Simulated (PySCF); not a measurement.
Spectrum to structure. The calculation used PySCF, TDDFT PBE0/def2-SVPD, vertical, gas phase, core orbitals frozen in the response. Geometries: PBE0-D3(BJ)/def2-SVP, one conformer each. Relativistic effects are left out although some hold elements past zinc.

| state | λ (nm) | f |
| --- | --- | --- |
| S1 | 230.1 | 0.0001 |
| S2 | 221.3 | 0.022 |
| S3 | 213.0 | 0.0010 |
| S4 | 199.0 | 0.088 |
| S5 | 182.8 | 0.0011 |
| S6 | 171.7 | 0.0005 |
| S7 | 171.6 | 0.022 |
| S8 | 163.1 | 0.132 |
| S9 | 162.3 | 0.0052 |
| S10 | 160.0 | 0.011 |

Triplets computed (Tamm–Dancoff): 4.66, 4.86, 5.13, 5.29 eV.

Task: Which structure fits?
A. `C=C=CBr`
B. `C=C1C=C1F`
C. `[CH3][Mg][CH]=C`
D. `C#CCBr`

Result: D. Its S1, at 5.39 eV, is the highest among the candidates; the nearest of the others has S1 at 4.90 eV. S1 is HOMO→LUMO (96%). Löwdin shares by element: HOMO bromine 52%, carbon 39%; LUMO carbon 48%, bromine 46%. At the same level the other candidates give, for their lowest levels:
- `C=[CH][Mg][CH3]`: 253 nm (f 0.001); 236 nm (f 0.029); 229 nm (f 0.291); 215 nm (f 0.032); 207 nm (f 0.031); T1 4.10 eV; HOMO -6.69, LUMO -0.46 eV
- `C=C=CBr`: 274 nm (f 0.000); 215 nm (f 0.004); 200 nm (f 0.000); 198 nm (f 0.004); 193 nm (f 0.000); T1 4.06 eV; HOMO -7.30, LUMO -1.17 eV
- `C=C1C=C1F`: 259 nm (f 0.033); 225 nm (f 0.001); 190 nm (f 0.001); 185 nm (f 0.030); 175 nm (f 0.001); T1 3.51 eV; HOMO -6.27, LUMO -0.39 eV

Time and hardware: 4 timed runs behind this (TDDFT PBE0/def2-SVPD; inputs of 7 to 10 atoms) took 9 to 48 s of wall time each, on one thread of Arm Neoverse N1 or Intel Xeon Platinum 8259CL (where recorded). Some hosts were shared with other jobs, which can slow a run.
